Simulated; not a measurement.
Reactions of C₂H₇OSc (`[CH3][Sc]([CH3])[OH]`).

Computed with an electronic-structure code on PBE0-D4/def2-TZVP structures; ΔE is electronic, products minus reactants. CCSD(T)/CBS is the MP2 limit (def2-TZVPP, def2-QZVPP) plus CCSD(T) − MP2 in def2-TZVPP, frozen cores. Functionals use def2-TZVPP. Elements past krypton have def2 core potentials. For Br, Hf, Sc outer-core shells are correlated without core-valence functions, which leaves a few kJ/mol of doubt a bond. Scalar relativity is left out up to krypton. One conformer a species, not always the lowest.

```json
{"reaction": "`[CH3][Sc]([CH3])[OH]` + `C[SiH2]N[SiH3]` → `[CH3][Sc]([CH3])[CH3]` + `O[SiH2]N[SiH3]`", "ωB97M-V (kcal/mol)": "23.3", "CCSD(T)/CBS(def2) (kcal/mol)": "23.2"}
{"reaction": "`[CH3][Sc]([CH3])[OH]` + `CO[Si](C)(N)F` → `[CH3][Sc]([CH3])[NH2]` + `CO[Si](C)(O)F`", "ωB97M-V (kcal/mol)": "6.5", "CCSD(T)/CBS(def2) (kcal/mol)": "6.5"}
{"reaction": "`[CH3][Sc]([CH3])[OH]` + `CSB(C)O` → `[CH3][Sc]([OH])[OH]` + `CSB(C)C`", "ωB97M-V (kcal/mol)": "-19.6", "CCSD(T)/CBS(def2) (kcal/mol)": "-20.2"}
{"reaction": "`[CH3][Sc]([CH3])[OH]` + `[NH2][Hf]([NH2])([OH])[Cl]` → `[CH3][Sc]([CH3])[Cl]` + `[NH2][Hf]([NH2])([OH])[OH]`", "ωB97M-V (kcal/mol)": "-0.4", "CCSD(T)/CBS(def2) (kcal/mol)": "-0.1"}
{"reaction": "`[CH3][Sc]([CH3])[OH]` + `CNCF` → `[CH3][Sc]([CH3])[F]` + `CNCO`", "ωB97M-V (kcal/mol)": "-8.3", "CCSD(T)/CBS(def2) (kcal/mol)": "-7.5"}
{"reaction": "`[CH3][Sc]([CH3])[OH]` + `C[SiH](O)Br` → `[CH3][Sc]([OH])[OH]` + `C[SiH](C)Br`", "ωB97M-V (kcal/mol)": "-24.2", "CCSD(T)/CBS(def2) (kcal/mol)": "-24.3"}
```

Largest T1 diagnostic: 0.015, for `[CH3][Sc]([OH])[OH]`.

Wall-clock times of runs on species here (9 to 14 atoms): PBE0-D4/def2-TZVPP single point (18 runs), 1.1 to 3.7 s each on 2 to 4 threads, plus one NVIDIA H100 GPU for 2 of the runs; PBE0-D4/def2-TZVP vibrational analysis (15 runs), 45 s to 5.2 min each on 2 to 4 threads. They ran on various AMD EPYC, Arm Neoverse and Intel Xeon processors (where recorded). Some hosts and some GPUs were shared, so the times are rough. The program was a development build.
